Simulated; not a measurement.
Two structures, one formula

The two ends of one reaction step of CH₆FGeN, singlet (PBE0-D4/def2-TZVP).

A:

```xyz
10
angstrom
Ge -0.0196 -1.4320 0.1160
F 0.1563 -1.8477 -1.5789
N 0.5064 0.2646 0.4410
C -0.2213 1.4058 -0.0797
H 1.5045 0.4092 0.4666
H 0.8989 -2.3996 0.8670
H -1.5226 -1.5495 0.3867
H -0.0227 2.2940 0.5269
H -1.2953 1.2121 -0.0218
H 0.0153 1.6433 -1.1238
```

B:

```
10
angstrom
Ge -0.6563 -1.3674 0.5656
F 2.4505 -0.6409 -1.1126
N 0.1841 -0.0385 -0.0861
C -0.3040 1.3163 -0.0772
H 1.5980 -0.3730 -0.7340
H -0.0027 -2.7374 0.4757
H -2.0333 -1.2604 1.2381
H 0.4135 1.9584 0.4454
H -1.2868 1.4544 0.3908
H -0.3630 1.6886 -1.1057
```

Computed with an electronic-structure code (basis: def2-TZVPP); correlated methods freeze the cores. Filled d shells of the heavier atoms are correlated. The def2 sets are not built for correlating such inner shells, so the correlated values are less sure here. B3LYP uses VWN-RPA correlation.

Question: Which structure is lower at CCSD(T), and by how much? (An estimate is asked for; the value comes from the calculation.)

Answer: The calculation gives: A, by 55.79 kcal/mol (electronic energy, against the other). By their contacts, A is CH₆FGeN ([CH3][NH][GeH2][F]) and B is a complex of CH₅GeN ([CH3][N][GeH2]) + HF.

All methods give the same order:

```csv
method,E(B) − E(A) (kcal/mol)
SPW92,51.29
PBE-D4,49.93
BLYP-D4,48.47
r2SCAN-D4,56.09
B97M-V,58.50
PBE0-D4,56.51
B3LYP-D4,54.20
r2SCAN0-D4,60.13
BHLYP-D4,62.06
CAM-B3LYP-D4,58.65
wB97X-V,61.51
wB97M-V,59.53
B2PLYP,54.80
PBE-QIDH,59.42
RPA on PBE,54.56
HF,71.15
MP2,54.84
CCSD,58.93
CCSD(T),55.79
```

No T1 diagnostic of these runs exceeds 0.016. The restricted Hartree–Fock reference is unstable towards an unrestricted one at one or more of these structures.

Labels in which every atom is bracketed show which atoms are joined, not bond orders.

For scale, one of the runs: CCSD(T)/def2-TZVPP, 225 basis functions, launched by `dft run in.yaml --threads 4 --pin off --events-out ev --progress --plain --max-ram 9574MiB`. Hardware: 4 CPU threads of an Arm Neoverse V1, shared host. Wall time 2.6 min; peak host memory 3.9 GiB.
